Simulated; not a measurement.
B8C2. Total charge 0; singlet. Geometry PBE0-D4/def2-SVP, basis def2-TZVP.

```xyz
10

B     0.559    0.876    0.978
B     0.010   -1.056   -1.435
B    -2.577   -0.482    0.309
B     1.990    1.433    1.201
B    -1.315   -0.748   -0.523
B    -1.042    0.418    0.954
B     1.705   -0.310   -1.055
B    -2.491    0.434    1.515
C     1.244   -1.169   -2.048
C     1.917    0.603    0.103
```

| run | HOMO (eV) | LUMO (eV) |
| --- | --- | --- |
| A | -7.67 | -4.28 |
| B | -6.88 | -4.96 |
| C | -6.85 | -5.17 |
| D | -6.70 | -5.01 |
| E | -7.28 | -4.65 |

HSE06 is defined as in plane-wave codes, on full-range PBE exchange. Another isomer (singlet) lies 3.00 eV lower at PBE0-D4/def2-TZVP; other spin states weren't run for this one.

Task: The runs used HSE06, LDA (SPW92), PBE, PBE0, r2SCAN. Estimate which is which.

Result: A PBE0 (25 % exact exchange); B r2SCAN (0 % exact exchange); C LDA (SPW92) (0 % exact exchange); D PBE (0 % exact exchange); E HSE06 (range-separated). Exact exchange lowers occupied and raises empty levels; among semilocal functionals meta-GGAs tend to open the gap a little, and such runs are hard to tell apart. The gap grows from 1.68 eV (LDA (SPW92)) to 3.38 eV (PBE0). The restricted singlet is unstable towards broken spin symmetry in Hartree–Fock (as tested in another run); at PBE0-D4/def2-TZVP, r2SCAN-D4/def2-TZVP, LDA (SPW92)/def2-TZVP, PBE-D4/def2-TZVP and others this wasn't settled.

Run times: 5 timed runs behind this (inputs of 10 atoms) took 2.3 to 7 s of wall time each (median 6 s), on 4 threads of Arm Neoverse V1. Among them: PBE-D4/def2-TZVP single point, 4.9 s; PBE0-D4/def2-TZVP single point, 7 s; r2SCAN-D4/def2-TZVP single point, 7 s. This isn't a like-for-like benchmark. The hosts were shared with other jobs. The program was a development build.
